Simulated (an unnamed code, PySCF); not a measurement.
Gas-phase reaction 2 R1 → P1, each structure at its B3LYP-D3(BJ)/def2-SVP stationary point, reached from a drawn start (curvature not checked).
R1: C8H10 (SMILES CCc1ccccc1), charge 0, multiplicity 1.
P1, C16H20 (SMILES CCc1ccccc1.CCc1ccccc1) (charge 0, multiplicity 1, Z-matrix in Å and degrees):
```
C
C 1 1.4020
H 2 1.0935 1 119.21
C 2 1.3965 3 119.74 1 -179.39
H 4 1.0930 2 119.85 3 -0.32
C 4 1.3973 5 120.05 2 -179.68
H 6 1.0926 4 120.26 5 -0.01
C 6 1.3973 7 120.26 4 -179.49
H 8 1.0930 6 120.05 7 0.01
C 8 1.3965 9 119.85 6 -179.68
H 10 1.0935 8 119.74 9 0.31
C 1 1.5097 2 120.88 3 3.09
H 12 1.1016 1 109.23 2 -33.35
H 12 1.1016 13 106.07 1 117.62
C 12 1.5343 13 109.76 14 118.50
H 15 1.1018 12 110.97 13 62.27
H 15 1.1018 16 107.35 12 -121.42
H 15 1.1020 16 108.05 17 -116.31
C 13 3.1067 12 101.90 14 40.44
H 19 1.0926 13 83.90 12 -112.19
C 19 1.3973 20 120.26 13 -106.28
H 21 1.0930 19 120.05 20 0.01
C 21 1.3965 22 119.85 19 -179.68
H 23 1.0935 21 119.74 22 0.32
C 19 1.3973 20 120.26 21 179.49
H 25 1.0930 19 120.05 20 -0.01
C 25 1.3965 26 119.85 19 179.68
H 27 1.0935 25 119.74 26 -0.31
C 23 1.4020 24 119.21 21 -179.39
C 29 1.5097 23 120.88 24 -3.09
H 30 1.1016 29 109.23 23 33.35
H 30 1.1016 31 106.07 29 -117.62
C 30 1.5343 31 109.76 32 -118.50
H 33 1.1018 30 110.97 31 -62.27
H 33 1.1018 34 107.35 30 121.42
H 33 1.1020 34 108.05 35 116.31
```

P less R. No zero-point or thermal terms. One arrangement of each flexible species, with no search for the lowest. No counterpoise correction.

Run with the unnamed code (Gaussian orbitals); PySCF for the D3/D4 terms. Each number belongs to the level named beside it.

Total energies in hartree:

```tsv
structure	PBE/def2-TZVPP	B3LYP-D3(BJ)/def2-TZVPP	wB97M-V/def2-TZVPP
R1	-310.566577	-311.029202	-310.841552
P1	-621.129918	-622.066708	-621.691394
```

Task: Work out the reaction energy at each level in kcal/mol (1 hartree = 627.50947 kcal/mol), and say how far PBE/def2-TZVPP lies from wB97M-V/def2-TZVPP.

Result: 
- PBE/def2-TZVPP: (-621.129918) − 2 × (-310.566577) = 0.003236 hartree = 2.03 kcal/mol
- B3LYP-D3(BJ)/def2-TZVPP: (-622.066708) − 2 × (-311.029202) = -0.008304 hartree = -5.21 kcal/mol
- wB97M-V/def2-TZVPP: (-621.691394) − 2 × (-310.841552) = -0.008290 hartree = -5.20 kcal/mol
PBE/def2-TZVPP less wB97M-V/def2-TZVPP: 7.23 kcal/mol, and the two differ in sign. wB97M-V/def2-TZVPP is the level counted from, a functional with errors of its own; no coupled-cluster or measured value stands here.

The unnamed code is a quantum-chemistry and plane-wave program.
